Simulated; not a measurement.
Valence configurations of Bk I (all share [Rn]). All-electron calculation, scalar-relativistic Kohn-Sham, PBE, spin-polarised, spherical densities, finite nucleus; open shells are filled with parallel spins first (spin-orbit coupling, left out, can overturn this in heavy ions); Fermi nuclear charge, rms radius 5.82 fm (estimated from 0.836 A^(1/3) + 0.57 fm). Program: a radial shooting solver on a logarithmic mesh with Libxc functionals. Energies are relative to 5f9 7s2; eigenvalues in eV for spin up.

valence,E (eV),moment (Bohr magnetons),e(5f),e(6d),e(7p),e(7s)
5f9 7s2,0.000,5,-4.721,-,-,-4.049
5f8.5 7s2 7p0.5,1.118,6,-8.101,-,-1.601,-5.185
5f9.5 7s1 7p0.5,2.280,6,-3.258,-,-1.344,-4.356
5f9 7s1 7p1,2.538,7,-6.257,-,-1.893,-5.356
5f8 6d1 7s1 7p1,4.539,9,-10.300,-3.621,-2.075,-6.056
5f7.5 6d1 7s2 7p0.5,4.633,8,-12.377,-3.796,-1.795,-5.878
5f7.5 6d1.5 7s1 7p1,6.310,10,-12.361,-4.163,-2.131,-6.335
5f8 7s1 7p2,6.470,9,-12.891,-,-2.901,-7.267

NIST lists [Rn] 5f9 7s2 as the ground configuration; this level of theory agrees among the configurations tried. The energies are those of spherical high-spin densities, not of single terms. No valid solution was reached for [Rn] 5f10 7s1; [Rn] 5f11.

Time and hardware: 10 timed runs behind this (2 unconverged or failed) lasted 0.45 to 5 s of wall time each (median 0.49 s), on one thread (processor not recorded).
